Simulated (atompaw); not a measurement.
**PBE PAW (atompaw) dataset for Rn (Z = 86), scalar-relativistic all-electron reference.**

| Quantity | Value |
| --- | --- |
| Element | Rn (Z = 86) |
| Generator | atompaw 4.2.0.5 |
| Type | PAW |
| Functional | PBE |
| Relativity | scalar-relativistic |
| Frozen core | [Kr] 4d10 4f14 |
| Valence charge | 26 |
| Reference configuration | 5s2 5p6 5d10 6s2 6p4 (charge +2) |
| Partial waves | 5s (bound): rc 1.05 bohr; 6s (bound): rc 2.05 bohr; 5p (bound): rc 1.25 bohr; 6p (bound): rc 2.05 bohr; 5d (bound): rc 2.05 bohr; 5d channel at -2.8 Ry: rc 2.05 bohr |
| Local potential | bessel scheme, radius 1.65 bohr |
| Core correction | smooth core density matched at 1.15 bohr |
| Augmentation charge | sinc compensation charge, radius 2.00 bohr; PAW radius 2.05 bohr; waves and projectors: custom rrkj gramschmidtortho |

All-electron outer shells of the reference configuration (PBE, scalar-relativistic, ld1.x):

```
shell  level (eV)  outermost node (bohr)  outermost maximum (bohr)
   4f     -236.70                      –                      0.32
   5s     -221.58                   0.42                      0.72
   5p     -147.69                   0.45                      0.81
   5d      -66.07                   0.48                      0.94
   6s      -40.53                   0.90                      1.62
   6p      -24.95                   1.04                      1.98
```

Results:

```json
{
  "Cutoffs needed": "80 Ry and 140 Ry (the cutoffs (Ry, on a coarse ladder) from which the occupation-weighted sum of valence levels, in a spherical-Bessel basis at the reference potential, stays within 10 and 1 mRy of its value at 400 Ry)",
  "Ghost test": "no extra level below or beside the all-electron valence levels (s, p, d, f tested) (spherical-Bessel basis up to 400 Ry, 20 bohr box)",
  "Lowest eigenvalue of the overlap operator": "0.05 (d channel)",
  "Overlap eigenvalues printed by atompaw (projector basis)": "0.0496, 0.122, 0.35, 2.23, 7.82, 10.2",
  "Share of each valence orbital outside the PAW sphere": "5s 0 %, 6s 30 %, 5p 0 %, 6p 57 %, 5d 2 %"
}
```

Generation and tests took about 9.8 s on one core of a shared server CPU.
